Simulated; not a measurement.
All-electron atom: the nitrogen ion N3+ in [He] 2s1.75 3s0.25 (fractional occupations, a model configuration).

Calculated with a radial shooting solver on a logarithmic mesh with Libxc functionals: scalar-relativistic Kohn-Sham, PBE, spin-polarised, spherical densities, finite nucleus; open shells are filled with parallel spins first; Fermi nuclear charge, rms radius 2.5582 fm.

Energy parts (eV):
total: -1380.890
kinetic: 1380.267
electron-nucleus: -3002.917
Hartree: 380.132
exchange-correlation: -138.372

Orbitals (lengths in bohr, moments of r in powers of bohr; <r^-3> diverges for s and p1/2):
orbital  occ.  eigenvalue (eV)     <r>    <r^2>   <1/r>  <r^-3>
1s up       1        -455.0144  0.2288  0.07073   6.657       -
1s down     1        -454.7027  0.2289  0.07074   6.655       -
2s up       1         -70.8839   1.094    1.406   1.331       -
2s down  0.75         -69.7777   1.095    1.410   1.330       -
3s up    0.25         -24.2725   2.862    9.298  0.4994       -

The highest occupied level is 3s up at -24.272 eV. Spin moment in Bohr magnetons: 0.5. The electron density at the nucleus is 216.1 e/bohr^3 (large components only). The density falls to 0.001 e/bohr^3 at r = 3.00 bohr. Summed over all electrons, <r^2> = 4.930 bohr^2, which gives a Langevin (diamagnetic) susceptibility term of -3.9 x 10^-6 cm^3/mol.

Timing: the calculation behind this needed 0.1 s (wall time) on one thread (processor not recorded).
